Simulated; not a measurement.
Harmonic frequencies (cm⁻¹) at PBE0-D4/def2-TZVP from the program: 36, 106, 157, 489, 490, 619, 631, 870, 885, 953, 972, 1181, 1411, 1419, 3106, 3112, 3177, 3199.

Question: Which molecule is it?
A. `C=[CH][InH][F]`
B. `C=[C](F)[InH2]`
C. `[F][In]1[CH2][CH2]1`
D. `F[SiH]1BCO1`

Answer: C.

Wall-clock times of runs on species here: PBE0-D4/def2-TZVP vibrational analysis (4 runs), 1.7 to 4.8 min each. They ran on 2 threads of various Arm Neoverse and Intel Xeon processors (where recorded). Some shared hosts; development build.
